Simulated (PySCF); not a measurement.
Input of a run (PBE0-D3(BJ)/def2-SVP geometry optimisation, gas phase, def2 core potentials past Kr (PySCF 2.14.0)), started from GFN2-xTB:
```
{"job": {"xc": "PBE0", "basis": "def2-SVP", "d3": "d3bj", "grid": 1, "maxiter": 30, "shake": 0.03, "kind": "geom"}, "charge": 0, "multiplicity": 1}
Pd     0.072550    -0.077010     0.003550
C      2.002690    -0.016240    -0.026670
N      3.105280    -0.010620    -0.056590
P      0.104640     2.188230     0.040390
F      1.211510     3.019430     0.532560
F     -1.097320     3.031630     0.807880
F     -0.118020     2.910780    -1.331540
C     -1.953390     0.018460    -0.018500
N     -3.151560     0.020720     0.053490
P     -0.010510    -2.189700    -0.019280
F      1.179980    -3.064060    -0.523720
F     -1.084320    -3.030520    -0.763500
F     -0.230890    -2.853210     1.324120
```

Output (energies in Eh, forces in Eh/bohr):
```
step   0  E = -1593.64145461  max force = 0.173173
step   1  E = -1593.68154939  max force = 0.042730
step   2  E = -1593.68427159  max force = 0.009923
step   3  E = -1593.68453344  max force = 0.009014
step   4  E = -1593.68505355  max force = 0.002510
step   5  E = -1593.68510192  max force = 0.000737
step   6  E = -1593.68513886  max force = 0.001538
step   7  E = -1593.68516631  max force = 0.001788
step   8  E = -1593.68519322  max force = 0.001037
step   9  E = -1593.68520480  max force = 0.000508
step  10  E = -1593.68520785  max force = 0.000573
step  11  E = -1593.68520738  max force = 0.000703
step  12  E = -1593.68520846  max force = 0.000603
step  13  E = -1593.68521048  max force = 0.000315
optimisation converged
```

**Question.** Summarise the run.

**Answer.** The energy falls by 27.5 kcal/mol over 14 energy and gradient evaluations, the largest force component goes from 0.1732 to 3.2e-04 Eh/bohr, and the atoms move by 0.092 Å rms after alignment. The bond that changes most is Pd1–P10 (ends: palladium bonded to 2 C and 2 P; phosphorus bonded to 3 F and Pd), which lengthens by 0.132 Å. Bonds longer at the end by more than 0.005 Å: 6 of 12; shorter: 4. Among the angles that change most is Pd1–P10–F12, from 125.0° to 117.6°. The energy never rose by more than 1e-6 Eh on the way. The first step brought 92 % of the lowering.

**Question.** What are the final bond lengths?

**Answer.** Pd1–C2 1.987 Å, Pd1–P4 2.249 Å, Pd1–C8 1.992 Å, Pd1–P10 2.247 Å, C2–N3 1.162 Å, P4–F5 1.562 Å, P4–F6 1.563 Å, P4–F7 1.565 Å, C8–N9 1.163 Å, P10–F11 1.562 Å, P10–F12 1.563 Å, P10–F13 1.565 Å. Numbering counts from 1 in the input's order; the species is `N#[C][Pd]([C]#N)(<-[P](F)(F)F)<-[P](F)(F)F` (trans-Pd(CN)2(PF3)2).

The run used 207 basis functions and 105 SCF cycles in all. Hardware: one thread, Arm Neoverse V2 (aarch64) (shared host). Cost: 7.7 min of wall time, 1.2 GiB resident at most.

PBE0-D3(BJ)/def2-SVP frequencies: not computed here.
